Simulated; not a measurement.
At, configuration [Hg] 6p5.

All-electron calculation, non-relativistic Kohn-Sham, RPBE, spin-polarised, spherical densities, point nucleus; open shells are filled with parallel spins first (spin-orbit coupling, left out, can overturn this in heavy ions); relativity is left out, which matters for an element this heavy. Program: a radial shooting solver on a logarithmic mesh with Libxc functionals.

Energy parts (hartree):
total: -21271.0849
kinetic: 21266.3483
electron-nucleus: -50568.3817
Hartree: 8415.4279
exchange-correlation: -384.4793

Orbitals (lengths in bohr, moments of r in powers of bohr; <r^-3> diverges for s and p1/2; r(90%) holds 90 % of the orbital's charge):
\begin{tabular}{lrrrrrr}
orbital & occ. & eigenvalue (hartree) & <1/r> & <r^4> & <r^-3> & r(90%) \\ \hline
1s up & 1 & -3129.507 & 84.45 & 4.513e-07 & - & 0.0316 \\
1s down & 1 & -3129.507 & 84.45 & 4.513e-07 & - & 0.0316 \\
2s up & 1 & -532.0979 & 19.95 & 0.00007165 & - & 0.114 \\
2s down & 1 & -532.0977 & 19.95 & 0.00007165 & - & 0.114 \\
2p up & 3 & -513.1470 & 19.99 & 0.00004465 & 21950 & 0.102 \\
2p down & 3 & -513.1465 & 19.99 & 0.00004465 & 21950 & 0.102 \\
3s up & 1 & -129.0962 & 7.790 & 0.002372 & - & 0.273 \\
3s down & 1 & -129.0959 & 7.790 & 0.002372 & - & 0.273 \\
3p up & 3 & -120.0083 & 7.749 & 0.002077 & 4872 & 0.265 \\
3p down & 3 & -120.0079 & 7.749 & 0.002077 & 4872 & 0.265 \\
3d up & 5 & -103.0559 & 7.690 & 0.001354 & 877.3 & 0.239 \\
3d down & 5 & -103.0555 & 7.690 & 0.001354 & 877.3 & 0.239 \\
4s up & 1 & -29.85859 & 3.462 & 0.04932 & - & 0.580 \\
4s down & 1 & -29.85795 & 3.462 & 0.04932 & - & 0.580 \\
4p up & 3 & -25.80502 & 3.379 & 0.05196 & 1199 & 0.588 \\
4p down & 3 & -25.80433 & 3.379 & 0.05196 & 1199 & 0.588 \\
4d up & 5 & -18.29990 & 3.212 & 0.05762 & 194.5 & 0.606 \\
4d down & 5 & -18.29916 & 3.212 & 0.05761 & 194.5 & 0.606 \\
4f up & 7 & -8.04870 & 2.928 & 0.07299 & 46.45 & 0.641 \\
4f down & 7 & -8.04789 & 2.928 & 0.07298 & 46.45 & 0.641 \\
5s up & 1 & -5.45661 & 1.520 & 1.067 & - & 1.25 \\
5s down & 1 & -5.45491 & 1.520 & 1.066 & - & 1.25 \\
5p up & 3 & -4.02749 & 1.421 & 1.401 & 243.3 & 1.34 \\
5p down & 3 & -4.02579 & 1.421 & 1.398 & 243.3 & 1.34 \\
5d up & 5 & -1.64110 & 1.183 & 3.143 & 29.28 & 1.64 \\
5d down & 5 & -1.63800 & 1.184 & 3.109 & 29.34 & 1.63 \\
6s up & 1 & -0.55971 & 0.5742 & 45.91 & - & 3.20 \\
6s down & 1 & -0.53805 & 0.5759 & 46.24 & - & 3.20 \\
6p up & 3 & -0.25864 & 0.4722 & 110.7 & 24.35 & 3.98 \\
6p down & 2 & -0.23679 & 0.4695 & 118.2 & 24.18 & 4.04 \\
\end{tabular}

The highest occupied level is 6p down at -6.443 eV. The electron density at the nucleus is 4.42e+05 e/bohr^3. The density falls to 0.001 e/bohr^3 at r = 4.72 bohr. Virial ratio -V/T = 2.00022. Spin moment in Bohr magnetons: 1. Summed over all electrons, <r^2> = 80.88 bohr^2, which gives a Langevin (diamagnetic) susceptibility term of -64.1 x 10^-6 cm^3/mol. The spin density at the nucleus is -0.4175 e/bohr^3 (1s -0.0478, 2s 0.0078, 3s 0.0130, 4s -0.0005, 5s 0.0657, 6s -0.4557). For comparison, the ionisation energy in NIST's Atomic Spectra Database is 9.318 eV (measured). In exact Kohn-Sham theory the highest level is minus the ionisation energy, but local and semilocal functionals leave it too shallow, through self-interaction and a potential that decays too fast; potentials with the right tail come closer.

Cost: the calculation behind this took 0.26 s of wall time on one thread (processor not recorded).
